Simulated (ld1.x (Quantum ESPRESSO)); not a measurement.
## Pseudopotential generation for I (Z = 53): ultrasoft, PBE, scalar-relativistic.

Input for ld1.x (Quantum ESPRESSO) 7.5:

```
&input
   title='I', zed=53., rel=1, dft='PBE', iswitch=3,
   config='[Kr] 4d10 5s2 5p5',
   nld=3, rlderiv=2.45, eminld=-6.0, emaxld=5.0, deld=0.02
 /
 &inputp
   pseudotype=3, tm=.true., lloc=-1, rcloc=2.05,
   nlcc=.true., new_core_ps=.true., rcore=1.55,
   file_pseudopw='I.UPF', file_wfcaegen='ae.wfc', file_wfcncgen='nc.wfc', file_beta='beta', file_chi='chi', file_wfcusgen='us.wfc'
 /
6
5S  1  0   2.00   0.00  1.40  1.50  0.0
5S  1  0   0.00  -0.90  1.40  1.50  0.0
5P  2  1   5.00   0.00  1.90  2.25  0.0
5P  2  1   0.00   0.05  1.90  2.25  0.0
4D  3  2  10.00   0.00  1.30  1.60  0.0
4D  3  2   0.00   0.05  1.30  1.60  0.0
 &test
   configts(1)='4d10 5s2 5p5'
 /
```

Command:

```bash
ld1.x < I.in > I.out
```

Resulting log (shortened: banner, matrices, multipoles, cross overlaps and the repeated all-electron block are left out):

```
[... start of the log left out ...]
      Wfc-us  4D rcutus= 1.616  Estimated cut-off energy=    82.45 Ry

       Warning: n=1, l=0 expected 0 nodes, found 1
       Setting wfc to zero for this iteration
       (This warning will only be printed once per wavefunction)

       Zero norm: self consistency problem; state:  2 (l=  0, j=0.0)

     ------------------- End of pseudopotential generation -------------------

     Computing logarithmic derivative in   2.45586
       Zero norm: self consistency problem; state:  2 (l=  0, j=0.0)

       Warning: n=3, l=2 expected 0 nodes, found 1
       Setting wfc to zero for this iteration
       (This warning will only be printed once per wavefunction)

       Zero norm: self consistency problem; state:  1 (l=  2, j=0.0)
       Zero norm: self consistency problem; state:  2 (l=  0, j=0.0)
       Zero norm: self consistency problem; state:  2 (l=  0, j=0.0)
       Zero norm: self consistency problem; state:  2 (l=  0, j=0.0)
       Zero norm: self consistency problem; state:  2 (l=  0, j=0.0)
       Zero norm: self consistency problem; state:  1 (l=  2, j=0.0)
       Zero norm: self consistency problem; state:  2 (l=  0, j=0.0)
       Zero norm: self consistency problem; state:  2 (l=  0, j=0.0)
       Zero norm: self consistency problem; state:  2 (l=  0, j=0.0)
       Zero norm: self consistency problem; state:  2 (l=  0, j=0.0)
       Zero norm: self consistency problem; state:  1 (l=  2, j=0.0)
       Zero norm: self consistency problem; state:  2 (l=  0, j=0.0)

 %%%%%%%%%%%%%%%%%%%%%%%%%%%%%%%%%%%%%%%%%%%%%%%%%%%%%%%%%%%%%%%%%%%%%%%%%%%%%%
     Error in routine chargeps (1):
     negative rho
 %%%%%%%%%%%%%%%%%%%%%%%%%%%%%%%%%%%%%%%%%%%%%%%%%%%%%%%%%%%%%%%%%%%%%%%%%%%%%%

     stopping ...
```

The run stopped because the pseudo-density turned negative during the self-consistent test, most likely because a state had been found with a wrong node count and its wave set to zero before.

The run took about 0.65 s on one core of a shared server CPU.
